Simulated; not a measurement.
A set of 12 reactions (redistribution), with CCSD(T)/CBS values in kJ/mol:

```csv
reaction,ΔE
`CB(F)F` + `C[B-]1(O)OC(C(F)(F)F)=CC(C(F)(F)F)=[O+]1` → `C[B-]1(F)OC(C(F)(F)F)=CC(C(F)(F)F)=[O+]1` + `CB(O)F`,-33.0
`[BH2][GeH2][CH2][SiH3]` + `[CH3][Zn][CH2]F` → `[F][GeH2][CH2][SiH3]` + `B[CH2][Zn][CH3]`,-247.3
`[CH3][Al]([NH2])[OH]` + `F[SiH2][SiH]1C[SiH2]1` → `[CH3][Al]([OH])[SiH2]F` + `N[SiH]1C[SiH2]1`,68.7
`[SiH3][InH2]` + `CC1(F)BO1` → `FC1([SiH3])BO1` + `[CH3][InH2]`,46.1
`C#[C][GeH]([CH3])[F]` + `ClC[TeH]` → `[CH3][GeH]([F])[Cl]` + `C#CC[TeH]`,-115.1
`C[SiH](F)[SiH2]Cl` + `[SiH3][GeH]1[CH2][O]1` → `Cl[SiH2][GeH]1[CH2][O]1` + `C[SiH](F)[SiH3]`,3.8
`B[SiH2][SiH](N)F` + `FC[SiH2][NH][AlH2]` → `BC[SiH2][NH][AlH2]` + `N[SiH](F)[SiH2]F`,-244.8
`CC(C)[O][Cd][O]C(C)C` + `NB(O)F` → `CC(C)[O][Cd][OH]` + `CC(C)OB(N)F`,-4.7
`[CH3][Ti-]1([OH])([F])[O]C=CC=[O+]1` + `[CH3][Al]([CH3])[NH2]` → `[CH3][Ti]([NH2])([OH])[F]` + `[CH3][Al-]1([CH3])[O]C=CC=[O+]1`,-57.3
`C[SiH](F)[SiH2]Cl` + `CC(C)O[SiH3]` → `C[SiH](F)[SiH3]` + `CC(C)O[SiH2]Cl`,-23.4
`[F][GeH2][SH]` + `CO[SiH2]CN` → `N[CH2][GeH]([F])[SH]` + `CO[SiH3]`,2.6
`FB(Br)Br` + `C[O][Sb]([F])[F]` → `COB(Br)Br` + `[F][Sb]([F])[F]`,-30.0
```

Computed with an electronic-structure code on PBE0-D4/def2-TZVP structures; ΔE is electronic, products minus reactants. CBS: MP2 limit from def2 TZ/QZ plus the TZ coupled-cluster correction, frozen cores. Functionals use def2-TZVPP. B3LYP here is the variant with VWN-RPA as its local correlation; programs differ in this. def2 core potentials past Kr. For Br, Cd, Ge, In, Sb, Te, Ti outer-core shells are correlated without core-valence functions, which leaves a few kJ/mol of doubt a bond. Scalar relativity is left out up to krypton. Each species was taken in one conformer, which may not be the lowest. Close contacts that the SMILES don't draw, and that count in the energies: Al···F 2.01 Å in `FC[SiH2][NH][AlH2]`.

(1) Give the mean, mean absolute and largest difference (level minus CCSD(T)/CBS, kJ/mol) for: r2SCAN-D4, PBE0-D4, B3LYP-D4, PBE, r2SCAN, PBE0, B3LYP, HF/def2-TZVPP, MP2/def2-TZVPP, SCS-MP2/def2-TZVPP, CCSD(T)/def2-TZVPP, HF/def2-QZVPP, MP2/def2-QZVPP, HF/CBS(def2). (An estimate is asked.)

The largest T1 diagnostic in the set is 0.023, for `[CH3][Ti]([NH2])([OH])[F]` (customary mark 0.02).

CCSD(T)/CBS is a level of theory with its own doubt, and the functionals carry their triple-zeta basis error, so these figures describe this set and don't rank the functionals.

## Answers

(1) The calculation gave: 
```tsv
level	mean	mean absolute	largest
r2SCAN-D4	0.5	4.2	-12.8
PBE0-D4	0.9	5.5	12.4
B3LYP-D4	-0.1	3.6	-10.2
PBE	1.5	5.5	16.2
r2SCAN	0.3	4.1	-12.7
PBE0	0.2	5.2	12.6
B3LYP	-1.2	3.8	-9.3
HF/def2-TZVPP	-2.4	7.0	-12.4
MP2/def2-TZVPP	-2.9	5.0	-17.4
SCS-MP2/def2-TZVPP	-1.9	3.2	-11.4
CCSD(T)/def2-TZVPP	0.9	1.7	5.4
HF/def2-QZVPP	-3.2	7.1	-14.2
MP2/def2-QZVPP	-3.7	4.9	-18.3
HF/CBS(def2)	-3.3	7.1	-14.4
```

Wall times of runs on species here (4 to 23 atoms): PBE0-D4/def2-TZVPP single point (46 runs), 0.85 to 9.5 s each on 2 to 11 threads, plus one NVIDIA H100 GPU for 9 of the runs; r2SCAN-D4/def2-TZVPP single point (46 runs), 1.2 to 20 s each on 2 to 11 threads, plus one NVIDIA H100 GPU for 9 of the runs; CCSD(T)/def2-QZVPP single point, 5.5 s on one NVIDIA H100 GPU, with 2 threads; MP2/def2-QZVPP single point (43 runs), 3.4 to 52 s each on 2 to 11 threads, plus one NVIDIA H100 GPU for 10 of the runs; CCSD(T)/def2-TZVPP single point (44 runs), 3.8 s to 17 min each on 2 to 11 threads, plus one NVIDIA H100 GPU for 11 of the runs; PBE0-D4/def2-TZVP vibrational analysis (29 runs), 14 s to 4.3 min each on 2 to 4 threads, plus one NVIDIA H100 GPU for 4 of the runs. They ran on various AMD EPYC, Arm Neoverse and Intel Xeon processors (where recorded). Some hosts and some GPUs were shared, so the times are rough. The program was a development build.
